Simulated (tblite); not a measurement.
C₄H₁₂BGeN.
SMILES with atom numbers: `[BH2:1][N:2]([CH3:3])[GeH2:4][C:5](=[CH2:6])[CH3:7]` (hydrogens: H8, H9 on B1; H10, H11, H12 on C3; H13, H14 on Ge4; H15, H16 on C6; H17, H18, H19 on C7)

Computed with GFN2-xTB (tblite), gas phase: L-BFGS steps from a force-field or distance-geometry start until the largest atomic force falls under 0.01 eV/Å.

Step 113: E = -564.7782 eV
```
atom  x, y, z in Å  |  force x, y, z in eV/Å
B1     -1.4234    0.6357    1.4268   -0.021  -0.013   0.023
N2     -1.4743   -0.1678    0.2981   -0.063  -0.015   0.004
C3     -2.7054   -0.8005   -0.1486   -0.016   0.020   0.032
Ge4    -0.0776   -0.4401   -0.8957    0.022   0.013  -0.057
C5      1.6047    0.3567   -0.2659    0.036   0.014   0.031
C6      2.0070    1.5410   -0.7012    0.001  -0.073  -0.023
C7      2.3808   -0.4419    0.7344    0.060  -0.044   0.030
H8     -2.3814    0.7881    2.0871   -0.019  -0.020   0.007
H9     -0.4069    1.1496    1.7034    0.031  -0.001   0.002
H10    -3.1221   -0.2527   -0.9983   -0.027  -0.019  -0.054
H11    -2.5134   -1.8297   -0.4729   -0.003   0.038   0.033
H12    -3.4493   -0.8125    0.6477    0.071   0.006   0.002
H13    -0.5637    0.1220   -2.2244    0.051  -0.032   0.031
H14     0.0115   -1.9531   -1.0279   -0.005   0.013  -0.026
H15     1.4371    2.0876   -1.4356    0.025   0.040  -0.004
H16     2.9237    1.9956   -0.3541   -0.042   0.040  -0.007
H17     1.6995   -1.0016    1.3758    0.030   0.030   0.021
H18     3.0172    0.1924    1.3500   -0.054   0.015  -0.011
H19     3.0264   -1.1594    0.2234   -0.078  -0.014  -0.032
```

Step 114: E = -564.7802 eV
```
atom  x, y, z in Å  |  force x, y, z in eV/Å
B1     -1.4344    0.6392    1.4280    0.010  -0.024   0.052
N2     -1.4797   -0.1595    0.2958   -0.013  -0.031  -0.008
C3     -2.7050   -0.8031   -0.1488   -0.002   0.034  -0.001
Ge4    -0.0780   -0.4331   -0.8951    0.004   0.027  -0.018
C5      1.6041    0.3595   -0.2613    0.023  -0.022   0.039
C6      2.0113    1.5392   -0.7027    0.032  -0.046  -0.069
C7      2.3808   -0.4412    0.7368    0.038  -0.048   0.032
H8     -2.3945    0.7776    2.0895   -0.007  -0.006  -0.002
H9     -0.4182    1.1517    1.7141   -0.003  -0.002  -0.018
H10    -3.1288   -0.2593   -0.9982   -0.030  -0.027  -0.033
H11    -2.5023   -1.8294   -0.4734   -0.007   0.016   0.021
H12    -3.4434   -0.8244    0.6508    0.028   0.012   0.013
H13    -0.5559    0.1370   -2.2221    0.044  -0.035   0.019
H14     0.0099   -1.9460   -1.0311   -0.012   0.018  -0.026
H15     1.4480    2.0808   -1.4464    0.018   0.044   0.022
H16     2.9326    1.9894   -0.3620   -0.046   0.047   0.003
H17     1.7018   -0.9886    1.3928    0.047   0.056  -0.004
H18     3.0351    0.1898    1.3372   -0.056   0.003  -0.010
H19     3.0069   -1.1705    0.2183   -0.068  -0.016  -0.012
```

Step 115: E = -564.7816 eV
```
atom  x, y, z in Å  |  force x, y, z in eV/Å
B1     -1.4434    0.6408    1.4302    0.018  -0.048   0.029
N2     -1.4857   -0.1564    0.2961    0.050  -0.006  -0.001
C3     -2.7062   -0.8070   -0.1485    0.017   0.008  -0.021
Ge4    -0.0788   -0.4264   -0.8932   -0.011   0.029   0.021
C5      1.6046    0.3613   -0.2579    0.028   0.033   0.003
C6      2.0178    1.5372   -0.7065    0.031  -0.093  -0.045
C7      2.3816   -0.4404    0.7386    0.015  -0.049   0.032
H8     -2.4055    0.7729    2.0898   -0.004   0.002   0.003
H9     -0.4274    1.1531    1.7200   -0.020  -0.003  -0.024
H10    -3.1359   -0.2666   -0.9970   -0.034  -0.014  -0.028
H11    -2.4941   -1.8305   -0.4755   -0.014   0.005   0.016
H12    -3.4403   -0.8379    0.6530   -0.010   0.018   0.029
H13    -0.5489    0.1524   -2.2169    0.031  -0.030  -0.004
H14     0.0076   -1.9386   -1.0368   -0.015   0.020  -0.024
H15     1.4595    2.0792   -1.4535    0.005   0.038   0.027
H16     2.9423    1.9828   -0.3688   -0.042   0.050   0.005
H17     1.7037   -0.9720    1.4095    0.054   0.058  -0.023
H18     3.0509    0.1881    1.3244   -0.040  -0.005  -0.010
H19     2.9884   -1.1827    0.2151   -0.060  -0.013   0.015
```

**Question.** Estimate the geometry and energy of step 116. (The exact step hangs on the optimiser's Hessian estimate; all steps are aligned on step 115, rigid shifts and turns removed.)

**Answer.** E = -564.7831 eV, largest force 0.076 eV/Å
```
atom  x, y, z in Å  |  force x, y, z in eV/Å
B1     -1.4528    0.6406    1.4331    0.036  -0.032   0.022
N2     -1.4921   -0.1528    0.2965    0.066  -0.014  -0.020
C3     -2.7073   -0.8126   -0.1490    0.008   0.029  -0.031
Ge4    -0.0805   -0.4170   -0.8900   -0.006   0.014   0.042
C5      1.6066    0.3628   -0.2550   -0.002  -0.020   0.013
C6      2.0263    1.5322   -0.7120    0.046  -0.020  -0.050
C7      2.3832   -0.4404    0.7411   -0.004  -0.002   0.031
H8     -2.4160    0.7662    2.0917   -0.006   0.006   0.015
H9     -0.4380    1.1578    1.7225   -0.043  -0.014  -0.025
H10    -3.1461   -0.2749   -0.9964   -0.008  -0.024   0.013
H11    -2.4845   -1.8321   -0.4786   -0.014  -0.021   0.000
H12    -3.4382   -0.8556    0.6546   -0.021   0.030   0.028
H13    -0.5403    0.1729   -2.2093    0.013  -0.021  -0.034
H14     0.0009   -1.9287   -1.0442   -0.014   0.023  -0.023
H15     1.4725    2.0764   -1.4612   -0.005   0.019   0.035
H16     2.9517    1.9766   -0.3756   -0.024   0.044   0.004
H17     1.7078   -0.9496    1.4313    0.046   0.044  -0.041
H18     3.0704    0.1859    1.3084   -0.022  -0.018  -0.016
H19     2.9666   -1.1982    0.2141   -0.046  -0.023   0.037
```

The energy changes by -0.0015 eV. The first-order estimate −F·Δx gives -0.0022 eV and the mean of the old and new forces, exact on a quadratic surface, -0.0015 eV. The step makes an angle of 82° with the force vector and moves no atom by more than 0.031 Å.

What follows is the cost of the whole relaxation. Hardware: one thread of an Intel Xeon at 2.70 GHz, no GPU, shared host with 64 logical CPUs at a one-minute load of 62. Cost: 1.9 s wall.
